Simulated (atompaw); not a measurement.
How hard is this Md PAW (atompaw) potential?

mendelevium (Md), PAW, made with atompaw 4.2.0.5 (PBE, scalar-relativistic). Core [Rn], reference 5f13 6d0 7s0.5 7p0 (charge +1.5). Waves: 7s (bound): rc 3.00 bohr; 7s channel at -0.6 Ry: rc 3.00 bohr; 7p (bound, empty): rc 3.00 bohr; 7p channel at 0.5 Ry: rc 3.00 bohr; 6d (bound, empty): rc 2.50 bohr; 6d channel at 0.3 Ry: rc 3.00 bohr; 5f (bound): rc 0.85 bohr; 5f channel at 0.45 Ry: rc 0.85 bohr. Local part: bessel scheme, radius 2.20 bohr. Core correction: smooth core density matched at 1.80 bohr. Augmentation charge: gaussian compensation charge, radius 2.45 bohr; PAW radius 3.00 bohr; waves and projectors: custom rrkj gramschmidtortho.

The pseudo-atom Hamiltonian at the reference potential is diagonalised in spherical Bessel functions j_l(qr) that vanish at 20 bohr, with q² up to the cutoff. All-electron valence levels (Ry): 7s -0.9387, 7p -0.5613, 6d -0.6935, 5f -1.1907.

Q: How do the lowest levels (Ry) of each channel move with the cutoff, and are there ghosts?

A:

| cutoff (Ry) | s #1 | s #2 | p #1 | p #2 | p #3 | d #1 | d #2 | f #1 | f #2 | Σ f·Δε (mRy) |
| --- | --- | --- | --- | --- | --- | --- | --- | --- | --- | --- |
| 8 | -0.9386 | -0.3426 | -2.0107 | -0.5613 | -0.2282 | -0.6631 | -0.2459 | -0.1813 | -0.0763 | 13116.9 |
| 18 | -0.9387 | -0.3426 | -2.0661 | -0.5613 | -0.2282 | -0.6934 | -0.2524 | -0.1833 | -0.0790 | 13090.4 |
| 35 | -0.9387 | -0.3426 | -2.0666 | -0.5614 | -0.2282 | -0.6935 | -0.2524 | -0.1857 | -0.0823 | 13058.8 |
| 55 | -0.9387 | -0.3426 | -2.0666 | -0.5614 | -0.2282 | -0.6935 | -0.2524 | -0.1914 | -0.0906 | 12984.9 |
| 90 | -0.9387 | -0.3426 | -2.0666 | -0.5614 | -0.2282 | -0.6935 | -0.2524 | -0.5957 | -0.1716 | 7728.9 |
| 140 | -0.9387 | -0.3426 | -2.0666 | -0.5614 | -0.2282 | -0.6935 | -0.2524 | -1.1367 | -0.1765 | 695.9 |
| 230 | -0.9387 | -0.3426 | -2.0666 | -0.5614 | -0.2282 | -0.6935 | -0.2524 | -1.1889 | -0.1767 | 18.1 |
| 400 | -0.9387 | -0.3426 | -2.0666 | -0.5614 | -0.2282 | -0.6935 | -0.2524 | -1.1903 | -0.1767 | 0.0 |

Result: ghost state, extra bound levels that the all-electron valence spectrum of the same l lacks: p at -28.1 eV (a true bound ghost makes a file unfit for plane-wave use); 10 mRy is reached at 300 Ry and 1 mRy at over 300 Ry.

Cost: the atompaw run behind this took 16 s (wall time) on one thread (processor not recorded).
